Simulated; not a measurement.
Program: an electronic-structure code.

input.yaml

```yaml
crystal:
  periodic: [false, false, false]
  atoms:
    - { symbol: B, position_ang: [0.114972, -0.413428, -0.097776] }
    - { symbol: F, position_ang: [0.124338, -0.794375, 1.170078] }
    - { symbol: C, position_ang: [1.467789, -0.216866, -0.87164] }
    - { symbol: H, position_ang: [1.617553, -1.085614, -1.52384] }
    - { symbol: H, position_ang: [1.429462, 0.658768, -1.522441] }
    - { symbol: H, position_ang: [2.331307, -0.14063, -0.208594] }
    - { symbol: H, position_ang: [-0.963455, -0.311542, -0.616314] }
    - { symbol: S, position_ang: [-0.182568, 2.78783, 1.28061] }
    - { symbol: H, position_ang: [1.042684, 2.764731, 1.808601] }
    - { symbol: H, position_ang: [-0.708183, 2.008426, 2.227516] }
magnetization:
  spin_polarized: true
  initial_magnetization: 1
basis:
  gaussian: { orbitals: def2-SVP }
hamiltonian:
  xc: hf
neb:
  order_check: false
  images: 4
  f_tol: 0.05
  max_iterations: 8
  climbing: false
  final_atoms:
    - { symbol: B, position_ang: [0.12666313, 0.80855203, -0.40781257] }
    - { symbol: F, position_ang: [-0.48234794, -0.67690651, 2.40003483] }
    - { symbol: C, position_ang: [1.47713031, 0.12016892, -0.82005072] }
    - { symbol: H, position_ang: [1.46135907, -0.90798568, -0.44339726] }
    - { symbol: H, position_ang: [1.5426458, 0.04588299, -1.90930725] }
    - { symbol: H, position_ang: [2.37805026, 0.6076972, -0.44660404] }
    - { symbol: H, position_ang: [-0.92692349, 0.43181172, -0.83267357] }
    - { symbol: S, position_ang: [-0.02764952, 2.2067593, 0.73827466] }
    - { symbol: H, position_ang: [1.25645397, 2.39899694, 1.05428835] }
    - { symbol: H, position_ang: [-0.53148259, 0.22232308, 2.31344756] }
  initial_path:
    images:
      - { positions_ang: [[0.114972, -0.413428, -0.097776], [0.124338, -0.794375, 1.170078], [1.467789, -0.216866, -0.87164], [1.617553, -1.085614, -1.52384], [1.429462, 0.658768, -1.522441], [2.331307, -0.14063, -0.208594], [-0.963455, -0.311542, -0.616314], [-0.182568, 2.78783, 1.28061], [1.042684, 2.764731, 1.808601], [-0.708183, 2.008426, 2.227516]] }
      - { positions_ang: [[0.06376088, -0.24010001, -0.06332114], [0.05892624, -0.47077239, 1.36530613], [1.43437448, -0.13805124, -0.83898208], [1.64432556, -1.08138825, -1.29784079], [1.36911277, 0.59332974, -1.62048507], [2.26299066, 0.11269885, -0.1988984], [-0.99152917, -0.16565249, -0.61882202], [-0.05455783, 2.50859707, 1.04353633], [0.89389138, 2.502013, 1.87803795], [-0.40739596, 1.63662573, 1.9976691]] }
      - { positions_ang: [[0.01254976, -0.06677202, -0.02886628], [-0.00648553, -0.14716979, 1.56053427], [1.40095995, -0.05923648, -0.80632415], [1.67109811, -1.07716249, -1.07184158], [1.30876354, 0.52789147, -1.71852913], [2.19467432, 0.36602771, -0.18920281], [-1.01960334, -0.01976299, -0.62133005], [0.07345234, 2.22936414, 0.80646266], [0.74509877, 2.23929501, 1.94747489], [-0.10660892, 1.26482545, 1.76782219]] }
      - { positions_ang: [[0.01488799, 0.17762398, -0.0908736], [-0.12782271, -0.12367609, 1.80652564], [1.40282821, 0.0081705, -0.7960063], [1.63985933, -1.04163683, -0.85575303], [1.3314003, 0.40531447, -1.79590238], [2.20402297, 0.51569315, -0.23680482], [-1.01229704, 0.12890776, -0.66460196], [0.10443604, 2.11315, 0.69799559], [0.78785276, 2.1661482, 1.79661236], [-0.07126884, 0.90760487, 1.78500851]] }
      - { positions_ang: [[0.07077556, 0.49308801, -0.24934308], [-0.30508533, -0.4002913, 2.10328023], [1.43997926, 0.06416971, -0.80802851], [1.5506092, -0.97481125, -0.64957514], [1.43702305, 0.22559873, -1.85260482], [2.29103662, 0.56169517, -0.34170443], [-0.96961027, 0.28035974, -0.74863777], [0.03839326, 2.15995465, 0.71813512], [1.02215336, 2.28257257, 1.42545035], [-0.30137571, 0.56496397, 2.04922803]] }
      - { positions_ang: [[0.12666313, 0.80855203, -0.40781257], [-0.48234794, -0.67690651, 2.40003483], [1.47713031, 0.12016892, -0.82005072], [1.46135907, -0.90798568, -0.44339726], [1.5426458, 0.04588299, -1.90930725], [2.37805026, 0.6076972, -0.44660404], [-0.92692349, 0.43181172, -0.83267357], [-0.02764952, 2.2067593, 0.73827466], [1.25645397, 2.39899694, 1.05428835], [-0.53148259, 0.22232308, 2.31344756]] }
```

Run as:

```bash
$ dft run input.yaml --threads 1 --pin off --max-ram 2048MiB --backend cpu --events-out ev --progress --plain --runs-dir out
```

Task: Does this input run?

Result: The program refused the input.

```
Error: a molecule whose nuclei and cores have a total charge of 42 cannot have a net charge of 0 together with 1 unpaired electrons
```

Cost: the run behind this (10 atoms in its input) lasted 0.03 s of wall time on one thread of Arm Neoverse V1. The host was shared with other jobs. The program was a development build.
